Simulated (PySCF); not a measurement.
B(H)(Me)2(PH3) (C2H10BP), SMILES CBC.P (of its parts, which are bonded in the computed structure), neutral, multiplicity 1. The structure is a stationary point at PBE-D3(BJ)/def2-SVP. The structure was generated by enumeration; whether it is a known compound was not checked.

Calculation: PBE-D3(BJ)/def2-SVP (PySCF).

Harmonic wavenumbers (cm⁻¹): 147, 160, 174, 199, 229, 271, 418, 504, 510, 735, 743, 772, 845, 942, 953, 990, 1037, 1057, 1077, 1108, 1259, 1266, 1393, 1398, 1408, 1411, 2335, 2357, 2392, 2403, 2945, 2946, 3024, 3026, 3033, 3033. Rotational constants (GHz): 6.463, 3.799, 2.673; symmetry number 1.

Problem. Work out the zero-point energy and the ideal-gas rigid-rotor harmonic-oscillator thermochemistry at 298.15 K and 1 atm.

Solution. ZPE = ½ Σ hcν = ½ × 48500 cm⁻¹ = 69.33 kcal/mol. H − E(el) = 74.71 kcal/mol. Entropy in cal/(mol K): translation 38.90, rotation 26.00, vibration 17.12, total 82.01. G − E(el) = 50.26 kcal/mol. Cp = 28.94 cal/(mol K). Modes under 150 cm⁻¹ make the vibrational entropy uncertain.
